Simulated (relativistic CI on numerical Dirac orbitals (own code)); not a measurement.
## Energy levels of Cf XLV

Computed by Dirac-Coulomb-Breit CI, KLI orbitals optimised for each configuration, model QED (radiative potential, 1s self-energy scaled to tabulated hydrogen-like ionisation energies), unscaled Slater integrals (own radial code, finite nucleus).

Configurations in the expansion (outside the closed core [Ar] 3d10 4d10): 4s²4p⁶4f⁸, 4s²4p⁶4f⁷5s, 4s²4p⁵4f⁹, 4s4p⁶4f⁹, 4p⁶4f⁹5s. Levels of other configurations are missing.

The lowest level is 4s²4p⁶4f⁸ ⁵G6, with 33 % of that term; Hund's rules for 4s²4p⁶4f⁸ give ⁷F with J = 6, of which the calculation keeps J, while another term leads.

```
No.  Configuration  Term   J  E (cm⁻¹)   %  Next component (%)   jj configuration (%)
  1      4s²4p⁶4f⁸    ⁵G   6         0  33               22 ⁷F           4f7/2^2 (85)
  2      4s²4p⁶4f⁸    ³F   4     14614  25               24 ⁵D           4f7/2^2 (89)
  3      4s²4p⁶4f⁸    ³P   2     56402  25               19 ⁵D           4f7/2^2 (82)
  4      4s²4p⁶4f⁸    ⁷F   5    109479  44               27 ⁵G   4f5/2^5 4f7/2^3 (85)
  5      4s²4p⁶4f⁸    ³P   0    109541  37               30 ⁵D           4f7/2^2 (57)
  6      4s²4p⁶4f⁸    ⁷F   6    120627  34               20 ³K   4f5/2^5 4f7/2^3 (78)
  7      4s²4p⁶4f⁸    ⁷F   3    124445  31               25 ⁵D   4f5/2^5 4f7/2^3 (87)
  8      4s²4p⁶4f⁸    ⁵D   1    148757  38               33 ⁷F   4f5/2^5 4f7/2^3 (81)
  9      4s²4p⁶4f⁸    ⁵D   4    150496  25               23 ³H   4f5/2^5 4f7/2^3 (84)
 10      4s²4p⁶4f⁸    ³M  10    156500  39               34 ⁵L   4f5/2^5 4f7/2^3 (95)
 11      4s²4p⁶4f⁸    ³I   7    162105  27               22 ³K   4f5/2^5 4f7/2^3 (97)
 12      4s²4p⁶4f⁸    ³K   8    177415  33               20 ⁵I   4f5/2^5 4f7/2^3 (94)
 13      4s²4p⁶4f⁸    ³G   5    180102  20               16 ³H   4f5/2^5 4f7/2^3 (93)
 14      4s²4p⁶4f⁸    ³L   9    185983  27               25 ⁵K   4f5/2^5 4f7/2^3 (92)
 15      4s²4p⁶4f⁸    ³F   3    191856  19               19 ³G   4f5/2^5 4f7/2^3 (90)
 16      4s²4p⁶4f⁸    ³H   6    193748  29               19 ³I   4f5/2^5 4f7/2^3 (93)
 17      4s²4p⁶4f⁸    ³H   5    195521  24               21 ⁵G   4f5/2^5 4f7/2^3 (97)
 18      4s²4p⁶4f⁸    ³F   2    203743  38               27 ⁵G   4f5/2^5 4f7/2^3 (83)
 19      4s²4p⁶4f⁸    ³I   7    207550  30               21 ³K   4f5/2^5 4f7/2^3 (94)
 20      4s²4p⁶4f⁸    ⁵P   2    222685  21               18 ³P   4f5/2^5 4f7/2^3 (66)
 21      4s²4p⁶4f⁸    ⁵G   4    224751  22               18 ⁷F   4f5/2^5 4f7/2^3 (60)
 22      4s²4p⁶4f⁸    ⁵D   3    229259  30               16 ⁵P   4f5/2^5 4f7/2^3 (87)
 23      4s²4p⁶4f⁸    ⁵H   6    234385  22               21 ³H   4f5/2^5 4f7/2^3 (80)
 24      4s²4p⁶4f⁸    ³H   4    237913  34               20 ¹G   4f5/2^5 4f7/2^3 (89)
 25      4s²4p⁶4f⁸    ³F   2    239823  20               17 ³D   4f5/2^5 4f7/2^3 (69)
 26      4s²4p⁶4f⁸    ³K   8    241047  34               21 ⁵K   4f5/2^5 4f7/2^3 (87)
 27      4s²4p⁶4f⁸    ⁷F   4    245615  33               21 ⁵D   4f5/2^4 4f7/2^4 (72)
 28      4s²4p⁶4f⁸    ³H   5    250917  25               19 ³I   4f5/2^5 4f7/2^3 (69)
 29      4s²4p⁶4f⁸    ³P   0    263467  37               31 ⁷F   4f5/2^4 4f7/2^4 (50)
 30      4s²4p⁶4f⁸    ⁵F   1    264694  29               27 ³D   4f5/2^5 4f7/2^3 (78)
 31      4s²4p⁶4f⁸    ³H   6    265656  22               21 ⁷F   4f5/2^4 4f7/2^4 (79)
 32      4s²4p⁶4f⁸    ³P   2    267059  41               26 ⁷F   4f5/2^4 4f7/2^4 (66)
 33      4s²4p⁶4f⁸    ³I   7    273415  30               20 ⁵I   4f5/2^5 4f7/2^3 (86)
 34      4s²4p⁶4f⁸    ³G   5    275871  27               26 ⁷F   4f5/2^4 4f7/2^4 (59)
 35      4s²4p⁶4f⁸    ¹S   0    281032  36               27 ³P   4f5/2^4 4f7/2^4 (51)
 36      4s²4p⁶4f⁸    ³F   3    287459  35               18 ¹F   4f5/2^5 4f7/2^3 (86)
 37      4s²4p⁶4f⁸    ⁵H   7    287560  41               30 ⁵L   4f5/2^4 4f7/2^4 (93)
 38      4s²4p⁶4f⁸    ³I   6    292655  23               22 ⁵H   4f5/2^5 4f7/2^3 (51)
 39      4s²4p⁶4f⁸    ⁵L  10    293345  41               29 ³O   4f5/2^4 4f7/2^4 (94)
 40      4s²4p⁶4f⁸    ⁵L   9    296391  52               22 ³M   4f5/2^4 4f7/2^4 (90)
 41      4s²4p⁶4f⁸    ⁵L   8    297801  44               23 ³K   4f5/2^4 4f7/2^4 (94)
 42      4s²4p⁶4f⁸    ³D   1    303196  69               10 ⁵D   4f5/2^5 4f7/2^3 (83)
 43      4s²4p⁶4f⁸    ⁵D   3    303619  17               15 ³F   4f5/2^4 4f7/2^4 (76)
 44      4s²4p⁶4f⁸    ⁵I   4    305747  25               19 ⁵G   4f5/2^4 4f7/2^4 (89)
 45      4s²4p⁶4f⁸    ³G   4    308570  24               19 ³H   4f5/2^5 4f7/2^3 (50)
 46      4s²4p⁶4f⁸    ⁵H   6    313907  31               18 ⁵I   4f5/2^4 4f7/2^4 (82)
 47      4s²4p⁶4f⁸    ³O  12    317001  66               34 ¹Q   4f5/2^4 4f7/2^4 (99)
 48      4s²4p⁶4f⁸    ⁵I   5    317621  20               19 ⁵G   4f5/2^4 4f7/2^4 (92)
 49      4s²4p⁶4f⁸    ³N  11    318683  53               47 ³O  4f5/2^4 4f7/2^4 (100)
 50      4s²4p⁶4f⁸    ¹L   8    326117  26               26 ³M   4f5/2^4 4f7/2^4 (95)
 51      4s²4p⁶4f⁸    ³F   2    327110  36               27 ³D   4f5/2^5 4f7/2^3 (68)
 52      4s²4p⁶4f⁸    ⁵K   9    327429  41               26 ³N   4f5/2^4 4f7/2^4 (97)
 53      4s²4p⁶4f⁸    ¹G   4    330154  23               21 ³H   4f5/2^5 4f7/2^3 (51)
 54      4s²4p⁶4f⁸    ⁵H   3    330533  37               19 ⁵G   4f5/2^4 4f7/2^4 (88)
 55      4s²4p⁶4f⁸    ⁵G   6    331327  20               15 ³K   4f5/2^4 4f7/2^4 (94)
 56      4s²4p⁶4f⁸    ⁵I   7    333154  37               22 ³K   4f5/2^4 4f7/2^4 (92)
 57      4s²4p⁶4f⁸    ³G   3    333373  25               21 ³F   4f5/2^5 4f7/2^3 (54)
 58      4s²4p⁶4f⁸    ³G   4    336409  30               20 ³F   4f5/2^4 4f7/2^4 (59)
 59      4s²4p⁶4f⁸    ⁵G   2    336651  35               21 ³P   4f5/2^4 4f7/2^4 (84)
 60      4s²4p⁶4f⁸    ³H   5    338609  28               21 ⁵I   4f5/2^4 4f7/2^4 (69)
 61      4s²4p⁶4f⁸    ⁵P   1    341223  37               30 ⁵D   4f5/2^4 4f7/2^4 (85)
 62      4s²4p⁶4f⁸    ³M  10    342795  70               21 ³N   4f5/2^4 4f7/2^4 (99)
 63      4s²4p⁶4f⁸    ³I   5    345105  22               22 ³H   4f5/2^4 4f7/2^4 (70)
 64      4s²4p⁶4f⁸    ⁵P   3    351207  25               17 ³D   4f5/2^4 4f7/2^4 (74)
 65      4s²4p⁶4f⁸    ⁵H   4    352185  27               25 ⁵G   4f5/2^4 4f7/2^4 (88)
 66      4s²4p⁶4f⁸    ⁵H   7    353490  33               22 ⁵K   4f5/2^4 4f7/2^4 (95)
 67      4s²4p⁶4f⁸    ³K   8    356341  45               33 ³L   4f5/2^4 4f7/2^4 (98)
 68      4s²4p⁶4f⁸    ³P   1    356629  30               27 ⁵D   4f5/2^4 4f7/2^4 (69)
 69      4s²4p⁶4f⁸    ⁵F   2    357670  27               21 ⁵D   4f5/2^4 4f7/2^4 (87)
 70      4s²4p⁶4f⁸    ³H   6    359475  19               16 ¹I   4f5/2^4 4f7/2^4 (88)
```

Energies count from the lowest computed level. Filled j subshells are mostly left out of the jj labels.

The mean weight of the leading LS term, summed over parents, in these 70 levels is 32 %, and that of the leading jj configuration (from the same eigenvectors) 81 %, so jj coupling describes them better and the LS labels are nominal.

At this charge energies of transitions that change n are usually good to better than 1 %, and those within a shell (Δn = 0) to a few per cent.

LS names give the leading component of a level, which can be under half, so a name can repeat, a term be missing and a line seem to break the LS rules.

The run behind this needed 1.1 s on one thread (processor not recorded).
